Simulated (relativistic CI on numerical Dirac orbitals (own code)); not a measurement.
**One change at a time: Es93+**

Base calculation: Dirac-Coulomb-Breit CI, separate exchange-only KLI orbitals for each configuration, a model potential for QED, unscaled Slater integrals.

Configuration list (outside the closed core 1s2): 2s²2p², 2s2p³, 2p⁴, 2s²2p3s, 2s²2p3p, 2p³3s, 2s²2p3d, 2p³3p, 2p³3d, 2s2p²3s, 2s2p²3p, 2s2p²3d, 2s²2p4s, 2s²2p4p, 2s²2p4d, 2s²2p4f. Levels of other configurations are missing.

Variants: (1) P86 correlation estimate; (2) Breit term removed; (3) QED terms removed. Shifts of the energy above 2s²2p² ³P0, in eV, for the lowest level and the first level of each name with at least 55 % of one term (blank where a level changes its place among those of its configuration and J or its character, or is not in the variant):

```csv
Level,Base,Δ(1),Δ(2),Δ(3)
2s²2p² ³P0,0.0,0.0,0.0,0.0
2s²2p² ³P1,5775.7,0.0,+70.0,+1.4
2s²2p² ¹D2,5790.4,0.0,+90.5,+1.4
2s²2p² ³P2,11635.2,0.0,+140.3,+3.5
2s²2p² ¹S0,11733.8,0.0,+117.1,+3.6
2s2p³ ³D°3,12070.6,-0.1,+122.3,+51.9
2s2p³ ³P°0,12187.9,-0.1,+67.6,+52.0
2s2p³ ¹D°2,12223.1,-0.1,+102.5,+52.0
2s2p³ ³P°1,12230.6,-0.1,+83.7,+52.0
2p⁴ ³P2,12757.9,-0.3,+36.6,+100.4
2p⁴ ¹S0,12858.6,-0.3,+13.2,+100.5
2p⁴ ³P1,18579.5,-0.3,+90.4,+102.6
2p⁴ ¹D2,18594.3,-0.3,+110.7,+102.6
2s²2p3s ³P°0,21468.2,+1.3,+102.8,-3.7
```

At this charge energies of transitions that change n are usually good to better than 1 %, and those within a shell (Δn = 0) to a few per cent.

Ionisation energy from the two ground configurations alone: base 37429.8 eV; Breit term removed 37552.8 eV; QED terms removed 37444.7 eV. The NIST ASD value (theoretical) is 37400 eV.

LS names give the leading component of a level, which can be under half, so a name can repeat, a term be missing and a line seem to break the LS rules.

Cost: 4 timed runs behind this took 0.43 to 1.6 s of wall time each, on one thread (processor not recorded).
